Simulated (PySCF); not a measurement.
Isomers of C4H11NSi. Level of theory: PySCF 2.14.0, density-fitted response routines, TDDFT wB97X-D/def2-SVPD, vertical, gas phase, core orbitals frozen in the response. Geometries: GFN2-xTB; one conformer of each isolated species. Triplets are in the Tamm–Dancoff approximation.

Problem. Rank by computed lowest singlet excitation energy, lowest first.
A. `C[Si@H]1CCCN1`
B. `[SiH2]1[C@@H](CC1)NC`
C. `N[SiH2]C1CCC1`
D. `C[C@@H]1CCN[SiH2]1`

Solution. B (5.77 eV), D (6.00 eV), A (6.25 eV), C (6.57 eV).

```json
{"SMILES": "CN[C@@H]1CC[SiH2]1", "S1 (eV)": "5.77", "α (au)": "81.6", "first f ≥ 0.01 (nm)": "215", "T1 (eV)": "5.51", "f (S1)": "0.021", "HOMO (eV)": "-8.07", "S1 mainly": "H→L (83%)"}
{"SMILES": "C[C@@H]1CCN[SiH2]1", "S1 (eV)": "6.00", "α (au)": "78.6", "first f ≥ 0.01 (nm)": "163", "T1 (eV)": "5.78", "f (S1)": "0.007", "HOMO (eV)": "-8.41", "S1 mainly": "H→L (93%)"}
{"SMILES": "C[Si@H]1CCCN1", "S1 (eV)": "6.25", "α (au)": "78.5", "first f ≥ 0.01 (nm)": "180", "T1 (eV)": "6.08", "f (S1)": "0.004", "HOMO (eV)": "-8.37", "S1 mainly": "H→L (70%)"}
{"SMILES": "N[SiH2]C1CCC1", "S1 (eV)": "6.57", "α (au)": "78.4", "first f ≥ 0.01 (nm)": "189", "T1 (eV)": "6.31", "f (S1)": "0.020", "HOMO (eV)": "-9.20", "S1 mainly": "H→L (90%)"}
```

H and L stand for HOMO and LUMO.

Time and hardware: 4 timed runs behind this (TDDFT wB97X-D/def2-SVPD; inputs of 17 atoms) took 34 s to 1.7 min of wall time each, on one thread of AMD EPYC (where recorded). Some hosts were shared with other jobs.
